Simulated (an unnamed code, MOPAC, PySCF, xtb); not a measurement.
Complex: AsH3 (SMILES [AsH3]) (first 4 atoms) with H4OSi (SMILES O[SiH3]); geometry from B3LYP-D3(BJ)/def2-TZVP, rigid monomers moved along the line of their centres of mass till As1···H7 is 3.62 Å.
(charge 0, multiplicity 1):
```xyz
10

As    -0.37087    -0.12669    -0.24454
H     -1.82746    -0.18720    -0.67451
H      0.14982    -0.50947    -1.62038
H     -0.25697     1.36492    -0.51510
O      1.01580    -1.42941     3.92067
Si     0.89290    -0.17080     4.97731
H      0.75685    -1.26138     3.00518
H      1.77788     0.96069     4.59868
H      1.29797    -0.69426     6.29758
H     -0.49531     0.35317     5.05363
```

Counterpoise-corrected where a basis set is named; no monomer relaxation. Rows marked so take none.

Correlated levels freeze the cores. Filled d and f shells under p-block atoms count as core. CBS: X⁻³ extrapolation of the correlation energy, Hartree–Fock from the larger set. Rows in 6-31G* carry no dispersion term and start afresh at each structure (6-31G* with six Cartesian d functions); the Pople sets are all-electron and without relativity. The state reached by PM6 isn't checked.

Programs: unnamed code (Gaussian orbitals); MOPAC for PM6 (differences of heats of formation); PySCF for 6-31G* rows, the dispersion terms; xtb for the GFN methods. Values without a source in brackets are computed.

| level | interaction energy (kJ/mol) |
|---|---|
| PM6 | -1.8 |
| GFN1-xTB | -2.1 |
| HF/6-31G* | -5.1 |
| PBE/def2-TZVPPD | -5.4 |
| PBE-D4/def2-TZVPPD | -7.2 |
| PBE0-D3(BJ)/def2-TZVPPD | -7.1 |
| M06-2X/6-31G* (no counterpoise) | ? |
| SCS-MP2/def2-TZVPPD | -5.5 |
| MP2/CBS(def2-SVPD, def2-TZVPPD) + ΔCCSD(T)/def2-SVPD | ? |

### Question
What belongs in the gaps?

### Answer

- M06-2X/6-31G* (no counterpoise), interaction energy (kJ/mol): -6.6
- MP2/CBS(def2-SVPD, def2-TZVPPD) + ΔCCSD(T)/def2-SVPD, interaction energy (kJ/mol): -6.0

The unnamed code is an electronic-structure program.
